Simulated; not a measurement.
The numbers below are computed, except where a source is named.
No LXXXVIII, 15 electrons, occupied as [Ne] 3s2 3p3 (the NIST ground configuration).

Code: a radial shooting solver on a logarithmic mesh with Libxc functionals. Model: scalar-relativistic Kohn-Sham, BLYP, spin-polarised, spherical densities, finite nucleus; open shells are filled with parallel spins first (spin-orbit coupling, left out, can overturn this in heavy ions); Fermi nuclear charge, rms radius 5.9 fm (estimated from 0.836 A^(1/3) + 0.57 fm).

Energy parts (eV):
| part | energy |
|---|---|
| total | -701246.69 |
| kinetic | 924416.19 |
| electron-nucleus | -1668293.73 |
| Hartree | 49524.11 |
| exchange-correlation | -6893.26 |

Orbitals (lengths in bohr, moments of r in powers of bohr):
| orbital | occ. | eigenvalue (eV) | <r^2> | <1/r> |
|---|---|---|---|---|
| 1s up | 1 | -158773.8 | 0.0001925 | 149.9 |
| 1s down | 1 | -158756.1 | 0.0001925 | 149.9 |
| 2s up | 1 | -37714.62 | 0.002787 | 35.72 |
| 2s down | 1 | -37701.61 | 0.002786 | 35.72 |
| 2p up | 3 | -31773.60 | 0.002633 | 27.90 |
| 2p down | 3 | -31755.84 | 0.002632 | 27.90 |
| 3s up | 1 | -15064.59 | 0.01619 | 13.88 |
| 3s down | 1 | -15010.07 | 0.01621 | 13.88 |
| 3p up | 3 | -13369.66 | 0.01746 | 11.70 |
| 3p down | 0 | -13315.81 | 0.01749 | 11.70 |
| 3d up | 0 | -12371.74 | 0.01397 | 10.71 |
| 3d down | 0 | -12326.55 | 0.01396 | 10.72 |
| 4s down | 0 | -7940.052 | 0.05801 | 7.082 |
| 4s up | 0 | -7938.950 | 0.05702 | 7.162 |
| 4p down | 0 | -7271.102 | 0.06391 | 6.217 |
| 4p up | 0 | -7261.386 | 0.06260 | 6.298 |

The highest occupied level is 3p up at -13369.7 eV. Summed over all electrons, <r^2> = 0.1065 bohr^2, which gives a Langevin (diamagnetic) susceptibility term of -0.0844 x 10^-6 cm^3/mol. The density falls to 0.001 e/bohr^3 at r = 0.40 bohr.

Run time: the calculation behind this needed 0.12 s (wall time) on one thread (processor not recorded).
